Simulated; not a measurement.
Rf XIII, configuration [Xe] 4f14 5d10 5f6 6s1 6p6 7p1 (not the ground configuration). Calculated with a radial shooting solver on a logarithmic mesh with Libxc functionals: Dirac Kohn-Sham, LDA (Slater exchange, Perdew-Wang correlation), spin-unpolarised, spherical densities, finite nucleus; open shells are shared between the two j in proportion to 2j + 1; Fermi nuclear charge, rms radius 5.95 fm (estimated from 0.836 A^(1/3) + 0.57 fm).

Normalised radial functions P(r) = r R(r) (large component), r in bohr:

```
   r/bohr * 6s1/2, o 5f5/2, + 6p3/2 (the largest magnitude, 1.23, reaches the edge; | marks zero, & curves that meet)
 0.001875                             &   *
 0.002521                             &   *
 0.003417                             o+  *
  0.00463                             o+  *
 0.006275                             o+ *
 0.008437                             o &
  0.01143                             &  +
   0.0155                           * o   +
  0.02083                        *    o    +
  0.02824                       *     o    +
  0.03827                        *    |o  +
  0.05186                             & o
  0.06973                         +   |   o *
   0.0945                      +      |       &
   0.1281                         +   |*          o
   0.1722                    *        |    +          o
   0.2334                   *         |         +   o
   0.3163                             | +o *
   0.4286                o+           |               *
   0.5763    o            +           |   *
    0.781  o      *                   |      +
    1.059  *        o                 |                      +
    1.423              *      o       |                    +
    1.929                         * o |        +
    2.614                             & +
    3.543                             &
    4.763                             &
    6.455                             &
```

6s1/2: eigenvalue -286.52 eV, 5 radial nodes at r = 0.0121, 0.0516, 0.133, 0.290, 0.605 bohr, <r> = 1.02 bohr, 90 % of the charge inside 1.42 bohr. 5f5/2: eigenvalue -246.87 eV, 1 radial node at r = 0.338 bohr, <r> = 0.779 bohr, 90 % of the charge inside 1.16 bohr. 6p3/2: eigenvalue -219.10 eV, 4 radial nodes at r = 0.0534, 0.148, 0.332, 0.711 bohr, <r> = 1.22 bohr, 90 % of the charge inside 1.69 bohr.

Cost: the run behind this took 0.22 s on one thread (processor not recorded).
